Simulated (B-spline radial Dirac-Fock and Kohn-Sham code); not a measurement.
Magnetic form factor of the 4d shell of Np⁵²⁺

System: neptunium as Np⁵²⁺ in the configuration [Kr] 4d5.

Input of the calculation (task.json; shells as n, l, electrons):

```json
{"items": [{
  "Z": 93,
  "q": 52,
  "cfg": [[1, 0, 2], [2, 0, 2], [2, 1, 6], [3, 0, 2], [3, 1, 6], [3, 2, 10], [4, 0, 2], [4, 1, 6], [4, 2, 5]],
  "A": 237,
  "rrms": 5.7436,
  "do": ["scatter"],
  "s": [0.0, 0.05, 0.1, 0.15, 0.2, 0.25, 0.3, 0.35, 0.4, 0.45, 0.5, 0.6, 0.7, 0.8, 0.9, 1.0, 1.1, 1.2, 1.4, 1.6, 1.8, 2.0, 2.5, 3.0, 3.5, 4.0, 5.0, 6.0],
  "pz": [0, 0.1, 0.2, 0.3, 0.4, 0.5, 0.6, 0.8, 1.0, 1.2, 1.4, 1.6, 1.8, 2.0, 2.5, 3.0, 4.0, 5.0, 7.0, 10.0, 15.0, 20.0, 30.0, 40.0, 60.0, 100.0],
  "hv_scatter": [1000, 2000, 8047.8, 10000, 17479.3, 50000, 100000, 500000]
}]}
```

Launch: `python xray_run.py task.json out`

The computed values come from a B-spline atomic structure program: Dirac-Fock orbitals of the configuration average with a finite nucleus. ⟨j_K⟩ is the integral of the 4d radial density with the spherical Bessel function j_K(4πsr), s = sin θ/λ.

| s (Å⁻¹) | ⟨j0⟩ | ⟨j2⟩ | ⟨j4⟩ |
| --- | --- | --- | --- |
| 0 | 1.0000 | 0.0000 | 0.0000 |
| 0.05 | 0.9980 | 0.0008 | 0.0000 |
| 0.1 | 0.9922 | 0.0031 | 0.0000 |
| 0.15 | 0.9825 | 0.0070 | 0.0000 |
| 0.2 | 0.9690 | 0.0123 | 0.0001 |
| 0.25 | 0.9520 | 0.0190 | 0.0001 |
| 0.3 | 0.9315 | 0.0270 | 0.0003 |
| 0.35 | 0.9078 | 0.0362 | 0.0005 |
| 0.4 | 0.8811 | 0.0465 | 0.0008 |
| 0.45 | 0.8516 | 0.0576 | 0.0013 |
| 0.5 | 0.8197 | 0.0695 | 0.0019 |
| 0.6 | 0.7498 | 0.0948 | 0.0038 |
| 0.7 | 0.6738 | 0.1210 | 0.0067 |
| 0.8 | 0.5943 | 0.1469 | 0.0108 |
| 0.9 | 0.5139 | 0.1711 | 0.0162 |
| 1 | 0.4350 | 0.1925 | 0.0229 |
| 1.1 | 0.3596 | 0.2102 | 0.0309 |
| 1.2 | 0.2896 | 0.2236 | 0.0400 |
| 1.4 | 0.1703 | 0.2360 | 0.0605 |
| 1.6 | 0.0829 | 0.2295 | 0.0821 |

Radial moments of the shell: ⟨r²⟩ = 0.1065, ⟨r⁴⟩ = 0.01655, ⟨r⁶⟩ = 0.003365 in powers of bohr.
